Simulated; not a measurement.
Reactions of `CBC(F)=CO`.

Gas-phase electronic energies from the program, PBE0-D4/def2-TZVP geometries. CCSD(T)/CBS is the MP2 limit (def2-TZVPP, def2-QZVPP) plus CCSD(T) − MP2 in def2-TZVPP, frozen cores. This one scheme is used for every species. Double bonds are as drawn, so ΔE can hold a change between cis and trans. Functionals use def2-TZVPP. For Se outer-core shells are correlated without core-valence functions, which leaves a few kJ/mol of doubt a bond. Scalar relativity is left out up to krypton. Each species was taken in one conformer, which may not be the lowest. Close contacts that the SMILES don't draw, and that count in the energies: Cl···B 2.30 Å in `CBC(C)Cl`.

```csv
reaction,ωB97X-V (kcal/mol),CCSD(T)/CBS(def2) (kcal/mol)
`CB/C(F)=C\O` + `CC#CCC` → `CBCC#CC` + `C/C(F)=C\O`,4.0,3.4
`CB/C(F)=C\O` + `C=CC` → `C=C(C)BC` + `O/C=C\F`,1.8,0.6
`CB/C(F)=C\O` + H₂O → `CBO` + `O/C=C\F`,-28.6,-28.0
`CB/C(F)=C\O` + `CCCl` → `CBC(C)Cl` + `O/C=C\F`,5.4,3.9
`CB/C(F)=C\O` + `OC=[Se]` → `CBOC=[Se]` + `O/C=C\F`,-22.7,-24.3
`CB/C(F)=C\O` + `[NH2][Zn][OH]` → `C[BH][Zn][OH]` + `N/C(F)=C\O`,19.9,22.1
`CB/C(F)=C\O` + `O[SiH2][SiH3]` → `CB[SiH](O)[SiH3]` + `O/C=C\F`,11.1,10.4
`CB/C(F)=C\O` + `CB(C)[SiH3]` → `CBB(C)[SiH3]` + `C/C(F)=C\O`,17.1,17.1
```

Largest T1 diagnostic: 0.017, for `CBOC=[Se]`.

Wall-clock times of runs on species here (3 to 15 atoms): CCSD(T)/def2-QZVPP single point, 1.4 s on 2 threads; CCSD(T)/def2-TZVPP single point (18 runs), 0.3 s to 17 min each on 2 to 4 threads, plus one NVIDIA H100 GPU for one of the runs. They ran on various AMD EPYC, Arm Neoverse and Intel Xeon processors (where recorded). Some hosts and some GPUs were shared with other jobs. The program was a development build.
